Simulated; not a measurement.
A set of 12 reactions (group exchange), with CCSD(T)/CBS values in kJ/mol:

```json
{"reaction": "`[OH][AlH][SiH2][SeH]` + `OC(F)(F)F` → `FC(F)(F)[SeH]` + `[OH][AlH][SiH2]O`", "ΔE": "37.7"}
{"reaction": "`FC[BH][SnH3]` + `CC1=CO1` → `CBCF` + `[SnH3][C]1=CO1`", "ΔE": "-43.4"}
{"reaction": "`[SiH3]BCl` + `F[SiH](F)F` → `F[Si](F)(F)BCl` + SiH₄", "ΔE": "8.5"}
{"reaction": "`[AlH2][SiH]([SiH3])[SiH3]` + `CC1(F)C=C1` → `C[C]1([AlH2])C=C1` + `F[SiH]([SiH3])[SiH3]`", "ΔE": "-111.8"}
{"reaction": "`CBNBN` + `C1=CC1` → `NBC1C=C1` + `CBN`", "ΔE": "67.8"}
{"reaction": "`[CH3][SnH]([NH2])[OH]` + `C=CC(F)F` → `C/C=C/C(F)F` + `[NH2][SnH2][OH]`", "ΔE": "32.3"}
{"reaction": "`[CH3][GeH]([Cl])[CH]=O` + `CC(C)F` → `[CH3][GeH2][Cl]` + `CC(C)(F)C=O`", "ΔE": "-15.0"}
{"reaction": "`CNB(N)O` + `BCOC` → `BB(N)O` + `CNCOC`", "ΔE": "142.9"}
{"reaction": "`CC(C)O[SiH]` + `[OH][GaH][SH]` → `C[CH](C)[Ga]([OH])[SH]` + `O[SiH]`", "ΔE": "-48.1"}
{"reaction": "`CB(S)Br` + `CC(=O)O[SiH3]` → `CB(S)O[SiH3]` + `CC(=O)Br`", "ΔE": "-6.9"}
{"reaction": "`[SiH3][O][SnH3]` + `CCOCCCl` → `CC[O][SnH3]` + `[SiH3]OCCCl`", "ΔE": "30.7"}
{"reaction": "`NC[SiH2][AlH2]` + `BCCl` → `[AlH2][BH]CCl` + `NC[SiH3]`", "ΔE": "20.3"}
```

Program: an electronic-structure code. Geometries: PBE0-D4/def2-TZVP. ΔE: electronic, gas phase. CBS: MP2 limit from def2 TZ/QZ plus the TZ coupled-cluster correction, frozen cores. This one scheme is used for every species. DFT in def2-TZVPP. B3LYP here is the variant with VWN-RPA as its local correlation; programs differ in this. Elements past krypton have def2 core potentials. For Br, Ga, Ge, Se, Sn outer-core shells are correlated without core-valence functions, which leaves a few kJ/mol of doubt a bond. Scalar relativity is left out up to krypton. One conformer a species, not always the lowest. Close contacts that the SMILES don't draw, and that count in the energies: Cl···B 2.18 Å in `[AlH2][BH]CCl`.

Question: Give the mean, mean absolute and largest difference (level minus CCSD(T)/CBS, kJ/mol) for: PBE-D4, r2SCAN-D4, B3LYP-D4, ωB97M-V, PBE0, HF/def2-TZVPP, MP2/def2-TZVPP, CCSD(T)/def2-TZVPP, HF/def2-QZVPP, MP2/def2-QZVPP, SCS-MP2/def2-QZVPP, HF/CBS(def2), MP2/CBS(def2), CCSD/CBS(def2). (Estimate.)

Answer: Computed: 
| level | mean | mean absolute | largest |
| --- | --- | --- | --- |
| PBE-D4 | 1.5 | 8.1 | 28.9 |
| r2SCAN-D4 | 2.3 | 5.3 | 18.4 |
| B3LYP-D4 | 0.5 | 6.2 | 12.5 |
| ωB97M-V | 1.4 | 4.0 | 11.1 |
| PBE0 | 4.3 | 6.7 | 26.3 |
| HF/def2-TZVPP | 7.7 | 10.7 | 27.3 |
| MP2/def2-TZVPP | -1.5 | 2.7 | -8.4 |
| CCSD(T)/def2-TZVPP | 0.7 | 2.1 | 5.5 |
| HF/def2-QZVPP | 7.2 | 10.6 | 28.7 |
| MP2/def2-QZVPP | -2.1 | 3.5 | -12.5 |
| SCS-MP2/def2-QZVPP | -2.0 | 3.2 | -12.9 |
| HF/CBS(def2) | 7.1 | 10.6 | 28.9 |
| MP2/CBS(def2) | -2.2 | 4.0 | -13.5 |
| CCSD/CBS(def2) | 1.3 | 1.7 | 4.7 |

The largest T1 diagnostic in the set is 0.029, for `CC1=CO1` (customary mark 0.02).

CCSD(T)/CBS is a level of theory with its own doubt, and the functionals carry their triple-zeta basis error, so these figures describe this set and don't rank the functionals.

Wall-clock times of runs on species here (4 to 15 atoms): PBE-D4/def2-TZVPP single point (48 runs), 0.35 to 10 s each on 2 to 4 threads, plus one NVIDIA H100 GPU for 2 of the runs; B3LYP-D4/def2-TZVPP single point (48 runs), 0.4 to 7.5 s each on 2 to 4 threads, plus one NVIDIA H100 GPU for 2 of the runs; B97M-V/def2-TZVPP single point (39 runs), 0.8 to 14 s each on 2 to 4 threads, plus one NVIDIA H100 GPU for one of the runs; CCSD(T)/def2-QZVPP single point (4 runs), 5.5 to 29 s each on 2 to 4 threads, plus one NVIDIA H100 GPU for 2 of the runs; PBE0-D4/def2-TZVP relaxation (48 runs), 1.4 s to 3.3 min each on 2 to 4 threads, plus one NVIDIA H100 GPU for 3 of the runs; PBE0-D4/def2-TZVP vibrational analysis (39 runs), 6 s to 3.5 min each on 2 to 4 threads, plus one NVIDIA H100 GPU for 2 of the runs. They ran on various AMD EPYC, Arm Neoverse and Intel Xeon processors (where recorded). Some hosts and some GPUs were shared with other jobs. The program was a development build.
